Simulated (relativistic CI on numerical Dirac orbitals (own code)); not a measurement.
## Forbidden lines of Cm³⁷⁺

Calculated at this level of theory: Dirac-Coulomb-Breit CI, orbitals from a KLI potential per configuration, QED by a radiative potential, unscaled Slater integrals (own radial code, finite nucleus).

CI space (outside the closed core [Ar] 3d10): 4s²4p⁶4d¹⁰4f¹³, 4s²4p⁶4d¹⁰4f¹²5s, 4s²4p⁶4d⁹4f¹⁴, 4s²4p⁶4d¹⁰4f¹¹5s², 4s²4p⁶4d¹⁰4f¹²5p, 4s²4p⁶4d¹⁰4f¹¹5s5p, 4s²4p⁵4d¹⁰4f¹⁴, 4s²4p⁶4d¹⁰4f¹²5d, 4s²4p⁶4d¹⁰4f¹¹5p², 4s²4p⁶4d¹⁰4f¹¹5s5d, 4s²4p⁶4d⁹4f¹³5s, 4s²4p⁶4d⁹4f¹²5s², 4s²4p⁶4d¹⁰4f¹¹5p5d, 4s²4p⁶4d¹⁰4f¹²5f, 4s4p⁶4d¹⁰4f¹⁴, 4s²4p⁶4d⁹4f¹²5s5p, 4s²4p⁶4d⁸4f¹⁴5s, 4s²4p⁶4d⁹4f¹³5p, 4s²4p⁶4d¹⁰4f¹²6s, 4s²4p⁶4d¹⁰4f¹¹5d², 4s²4p⁶4d¹⁰4f¹²5g, 4s²4p⁶4d⁹4f¹²5p², 4s²4p⁶4d¹⁰4f¹²6p, 4s²4p⁶4d⁸4f¹⁴5p, 4s²4p⁶4d⁸4f¹³5s², 4s²4p⁶4d⁹4f¹³5d, 4s²4p⁵4d¹⁰4f¹²5s², 4s²4p⁶4d¹⁰4f¹²6d, 4s²4p⁶4d⁸4f¹⁴5d, 4s²4p⁵4d¹⁰4f¹³5s, 4s²4p⁵4d⁹4f¹⁴5s, 4s²4p⁶4d¹⁰4f¹²7s, 4s²4p⁶4d⁹4f¹³6s. Levels of other configurations are missing.

```tsv
λ vac (Å)	Lower	Upper	Type	A (s⁻¹)	log gf
67.679	4s²4p⁶4d¹⁰4f¹²5p ²I°13/2 [28]	4s²4p⁶4d¹⁰4f¹¹5s² ²L°17/2 [117]	E2	5.80e+03	-7.14
496.90	4s²4p⁶4d¹⁰4f¹²5s ⁴H13/2 [3]	4s²4p⁶4d¹⁰4f¹²5s ²I13/2 [18]	M1	1.14e+04	-5.23
527.93	4s²4p⁶4d¹⁰4f¹²5s ⁴P3/2 [20]	4s²4p⁶4d¹⁰4f¹²5s ²S1/2 [26]	M1	7.69e+04	-5.19
530.81	4s²4p⁶4d¹⁰4f¹²5s ²H11/2 [4]	4s²4p⁶4d¹⁰4f¹²5s ²I11/2 [19]	M1	1.05e+04	-5.27
557.65	4s²4p⁶4d¹⁰4f¹²5s ²P1/2 [21]	4s²4p⁶4d¹⁰4f¹²5s ²S1/2 [26]	M1	3.83e+04	-5.45
613.30	4s²4p⁶4d¹⁰4f¹²5s ⁴F7/2 [11]	4s²4p⁶4d¹⁰4f¹²5s ²D5/2 [25]	M1	1.93e+04	-5.19
652.55	4s²4p⁶4d¹⁰4f¹²5s ⁴F5/2 [13]	4s²4p⁶4d¹⁰4f¹²5s ²D3/2 [24]	M1	4.52e+04	-4.94
660.31	4s²4p⁶4d¹⁰4f¹²5s ²F7/2 [15]	4s²4p⁶4d¹⁰4f¹²5s ²D5/2 [25]	M1	2.50e+04	-5.01
674.81	4s²4p⁶4d¹⁰4f¹²5s ²D5/2 [7]	4s²4p⁶4d¹⁰4f¹²5s ⁴P3/2 [20]	M1	1.84e+04	-5.30
742.92	4s²4p⁶4d¹⁰4f¹²5s ⁴H11/2 [10]	4s²4p⁶4d¹⁰4f¹²5s ²H9/2 [23]	M1	4.88e+04	-4.39
791.39	4s²4p⁶4d¹⁰4f¹²5s ²H11/2 [4]	4s²4p⁶4d¹⁰4f¹²5s ²G9/2 [12]	M1	4.16e+03	-5.41
805.07	4s²4p⁶4d¹⁰4f¹²5s ⁴F9/2 [5]	4s²4p⁶4d¹⁰4f¹²5s ²G9/2 [12]	M1	1.63e+04	-4.80
814.64	4s²4p⁶4d¹⁰4f¹²5s ⁴H13/2 [3]	4s²4p⁶4d¹⁰4f¹²5s ⁴H11/2 [10]	M1	4.06e+04	-4.31
821.46	4s²4p⁶4d¹⁰4f¹³ ²F°7/2 [1]	4s²4p⁶4d¹⁰4f¹³ ²F°5/2 [2]	M1	2.76e+04	-4.78
831.15	4s²4p⁶4d¹⁰4f¹²5s ²D3/2 [8]	4s²4p⁶4d¹⁰4f¹²5s ⁴F3/2 [17]	M1	2.18e+04	-5.04
851.51	4s²4p⁶4d¹⁰4f¹²5s ²G9/2 [12]	4s²4p⁶4d¹⁰4f¹²5s ²H9/2 [23]	M1	1.16e+04	-4.90
884.74	4s²4p⁶4d¹⁰4f¹¹5s² ⁴I°15/2 [98]	4s²4p⁶4d¹⁰4f¹¹5s² ⁴I°13/2 [103]	M1	4.66e+04	-4.12
891.11	4s²4p⁶4d¹⁰4f¹²5s ⁴P5/2 [16]	4s²4p⁶4d¹⁰4f¹²5s ²D5/2 [25]	M1	1.85e+04	-4.88
917.49	4s²4p⁶4d¹⁰4f¹²5s ⁴F3/2 [17]	4s²4p⁶4d¹⁰4f¹²5s ²D3/2 [24]	M1	1.63e+04	-5.08
920.53	4s²4p⁶4d¹⁰4f¹²5s ²H11/2 [4]	4s²4p⁶4d¹⁰4f¹²5s ⁴H9/2 [9]	M1	3.35e+04	-4.37
```

Terms are leading LS components. Brackets give the number of a level in order of energy, since labels repeat. The list gives strong lines, with weight on those to low levels, among the lowest 400 of 9996 levels, so that lines to higher ones, which can be the strongest, are missing. Levels whose partners in the same complex of configurations lie outside the list can be far off, and so can their lines. Rates are taken at the computed energies, electric ones in the length gauge.

At this charge energies of transitions that change n are usually good to better than 1 %, and those within a shell (Δn = 0) to a few per cent.

LS names give the leading component of a level, which can be under half, so a name can repeat, a term be missing and a line seem to break the LS rules.

The calculation behind this needed 15 s on one thread (processor not recorded).
